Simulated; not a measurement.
Someone proposes this structure and relaxes it. [GaH2]+ (intended: SMILES [GaH2+]), all coordinates scaled by 1.25.

```xyz
3

Ga     0.0344     0.0114     0.0245
H      0.3384    -1.9303     0.1069
H     -0.3728     1.9189    -0.1314
```
Charge +1, spin multiplicity 1.

Q: What does the optimisation end at, by Hartree-Fock/def2-TZVP, restricted?

A: After 5 energy evaluations the energy has fallen by 45.2 kcal/mol and the intended bonds are there. Against the start: Newly counted as bonds: Ga1–H2 (1.97 → 1.53 Å), Ga1–H3 (1.96 → 1.53 Å). The end point (D∞h): minimum.

Final geometry:
```xyz
3

Ga     0.0000     0.0000     0.0000
H      0.2767    -1.4976     0.0927
H     -0.2767     1.4976    -0.0927
```

Bonds are judged by distance (1.2 times the sum of covalent radii, 1.32 for bridging hydrogen, 1.5 where pieces are held stiffly; atoms across a flat four-ring of two O, N, S or halogen bridges, and doubly bridged s-block atoms, are not joined).
